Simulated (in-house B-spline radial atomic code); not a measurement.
Ionisation energies along the 46-electron series, configuration [Kr] 4d10, as differences of self-consistent energies. Dirac energy differences include first-order Breit, QED and recoil terms. NIST's values go from ground level to ground level; the uncertainty of those that are theory runs from under 0.1 % in few-electron ions to several per cent in heavy many-electron ones. Computed with an all-electron radial atomic-structure program (B-spline basis): Dirac-Hartree-Fock, average of the configuration, finite nuclei.

```csv
ion,configuration after,ionisation energy (eV),IE/(q+1)² (eV),Breit and QED recoil part (eV),tabulated value (eV),computed minus tabulated (eV)
Ra42+,[Kr] 4d9,2224.9,1.2033,-1.522,2208,17
Ac43+,[Kr] 4d9,2316.1,1.1963,-1.617,2298,18
Th44+,[Kr] 4d9,2409.0,1.1896,-1.7157,2390,19
Pa45+,[Kr] 4d9,2503.7,1.1832,-1.8182,2483,21
U46+,[Kr] 4d9,2600.2,1.1771,-1.9246,2578,22
Np47+,[Kr] 4d9,2698.5,1.1712,-2.0349,2675,24
Pu48+,[Kr] 4d9,2798.6,1.1656,-2.1492,2774,25
Am49+,[Kr] 4d9,2900.5,1.1602,-2.2676,2874,26
Cm50+,[Kr] 4d9,3004.1,1.155,-2.3901,2976,28
Bk51+,[Kr] 4d9,3109.6,1.15,-2.5169,3080,30
Cf52+,[Kr] 4d9,3216.9,1.1452,-2.648,3186,31
```

Where a p, d or f electron is removed, the computed value is a mean over both j, so part of the spin-orbit splitting enters the gap to the tabulated one, beside averaging over terms, missing correlation and the tabulated value's own uncertainty.

Time and hardware: 22 timed runs behind this needed 0.44 to 1.1 s of wall time each (median 0.7 s), on one thread (processor not recorded).
